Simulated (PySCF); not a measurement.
Predicted microwave data (PBE0/pcSseg-1 in PySCF (dipole) on a GFN2-xTB geometry, gas phase) for one isomer of C6H10FOP:

- Rotational constants: A = 2288, B = 963.8, C = 856.1 MHz
- Dipole components: |μa| = 0.56 D, |μb| = 1.17 D, |μc| = 2.69 D
- Inertial defect: -155.00 u·Å²
- κ: -0.85

Task: Which candidate fits, each taken in the one conformer that was computed?
A. `[CH3:1][CH2:2][P@@:3]1(=[O:4])[CH2:5][CH:6]=[C:7]([F:8])[CH2:9]1` with C1–C2–P3–O4 51°, C2–P3–C5–C6 95°, P3–C5–C6–C7 10°, C6–C7–C9–P3 -10°, C2–P3–C9–C7 -96°
B. `CC(C)(C)[P@@]1(=O)C=C1F`

Result: A. It is CC[P@@]1(=O)CC=C(F)C1, an asymmetric top, point group C1. The candidates at the same level (rigid rotor, commonest isotopes):

```
                 SMILES  A (MHz)  B (MHz)  C (MHz)  μa (D)  μb (D)  μc (D)  Δ (u·Å²)  point group           rotor
  CC[P@@]1(=O)CC=C(F)C1     2288    963.8    856.1    0.56    1.17    2.69   -155.00           C1  asymmetric top
CC(C)(C)[P@@]1(=O)C=C1F     2048     1066    929.8    1.58    3.23    1.61   -177.45           C1  asymmetric top
```

`CC(C)(C)[P@@]1(=O)C=C1F` has B 11 % too high. No structure here is proved a minimum.

Cost: of two timed runs behind this (PBE0/pcSseg-1 NMR shielding; inputs of 19 atoms), the shorter needed 39 s of wall time and the longer 1.9 min, on one thread (processor not recorded).
